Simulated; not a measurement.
Gas-phase electronic energies from the program, PBE0-D4/def2-TZVP geometries. CBS: MP2 limit from def2 TZ/QZ plus the TZ coupled-cluster correction, frozen cores. Functionals use def2-TZVPP. B3LYP here is the variant with VWN-RPA as its local correlation; programs differ in this. For Se outer-core shells are correlated without core-valence functions, which leaves a few kJ/mol of doubt a bond. Scalar relativity is left out up to krypton. Each species was taken in one conformer, which may not be the lowest.

Reaction (ligand exchange at the Si–C bond): `S[SiH2]C[SeH]` + `BNC` → `BN(C)[SiH2]S` + `C[SeH]`

```tsv
level	ΔE (kcal/mol)	difference from CCSD(T)/CBS
PBE-D4	-7.3	1.6
r2SCAN-D4	-8.7	0.2
B3LYP-D4	-9.1	-0.2
ωB97X-V	-9.0	-0.1
ωB97M-V	-9.0	-0.1
B2PLYP	-8.9	0.0
r2SCAN	-8.5	0.4
PBE0	-7.3	1.6
B3LYP	-8.2	0.7
MP2/def2-TZVPP	-9.6	-0.7
SCS-MP2/def2-TZVPP	-9.7	-0.8
CCSD/def2-TZVPP	-9.3	-0.4
CCSD(T)/def2-TZVPP	-9.3	-0.4
HF/def2-QZVPP	-10.0	-1.1
MP2/def2-QZVPP	-9.4	-0.5
MP2/CBS(def2)	-9.2	-0.3
CCSD(T)/CBS	-8.9	0
```

Largest T1 diagnostic among the species: 0.012.

The D4 term adds −0.9 kcal/mol with B3LYP and −0.5 kcal/mol with PBE0; it sums over pairs of atoms, weighted by their polarisabilities, and B3LYP, whose exchange is more repulsive, gets the larger term.

CCSD(T)/CBS has its own doubt, a few kJ/mol and more with outer-core shells, so smaller differences from it don't rank the levels.

Wall-clock times of runs on species here (6 to 13 atoms): PBE-D4/def2-TZVPP single point (4 runs), 0.9 to 3.6 s each; r2SCAN-D4/def2-TZVPP single point (4 runs), 1.5 to 7 s each; MP2/def2-QZVPP single point (4 runs), 4.6 to 45 s each; CCSD(T)/def2-TZVPP single point (4 runs), 10 s to 4.6 min each. They ran on 2 to 4 threads of Arm Neoverse V1 or Arm Neoverse V2 (where recorded). Some hosts were shared with other jobs. The program was a development build.
